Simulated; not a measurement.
Redistribution: CH2ClF + CHBr2I → CH2FI + CHBr2Cl

Species: CH2ClF (chlorofluoromethane) `FCCl`, singlet; CHBr2I (dibromoiodomethane) `BrC(Br)I`, singlet; CH2FI (fluoroiodomethane) `FCI`, singlet; CHBr2Cl (chlorodibromomethane) `ClC(Br)Br`, singlet. The partners trade Cl for I; both sit on C, so the bond types are kept.

Shapes, held fixed at every level: PBE0-D4/def2-TZVP. Programs: an electronic-structure code. The zero-point and thermal change to 298 K, harmonic and unscaled (PBE0-D4/def2-TZVP), is -0.7 kJ/mol.

```tsv
level	kind	ΔH(298 K) (kJ/mol)	less CCSD(T)/def2-TZVPP	core time (sum over the molecules)
HF/def2-SVP	Hartree–Fock	+11.1	+1.5	–
BHLYP-D4/def2-TZVPP	global hybrid	+9.9	+0.3	27 s
PBE0-D4/def2-TZVPP	global hybrid	+6.4	-3.2	24 s
r2SCAN0-D4/def2-TZVPP	global hybrid	+5.9	-3.7	44 s
CCSD(T)/def2-SVP	coupled cluster or CI	+10.0	+0.4	27 s
CCSD/def2-TZVPP	coupled cluster or CI	+9.5	-0.1	–
CCSD(T)/def2-TZVPP	coupled cluster or CI	+9.6	0.0	4.5 min
```

The highest level, CCSD(T)/def2-TZVPP, gives ΔH(298 K) = +9.6 kJ/mol; the levels span +5.9 to +11.1. The column of differences is taken from that level and isn't an error. No measured value is set beside it here. For atoms past krypton def2 sets carry core potentials with scalar relativity. Relativity is left out for Br. Outer-core shells of Br, I are correlated, in sets that cover them unevenly. Core time is wall time times threads, on shared x86 and Arm servers, and rough.

Run times: 24 timed runs behind this (inputs of 5 atoms) took 0.35 to 51 s of wall time each (median 2.7 s), on 2 to 4 threads of Arm Neoverse V1 or Arm Neoverse V2 (where recorded). For example: CCSD(T)/def2-SVP single point (4 runs), 0.35 to 3.6 s each; PBE0-D4/def2-TZVP vibrational analysis (4 runs), 9.5 to 51 s each. The times give a sense of scale, and aren't a controlled comparison. Some hosts were shared, so the times are rough. The program was a development build.
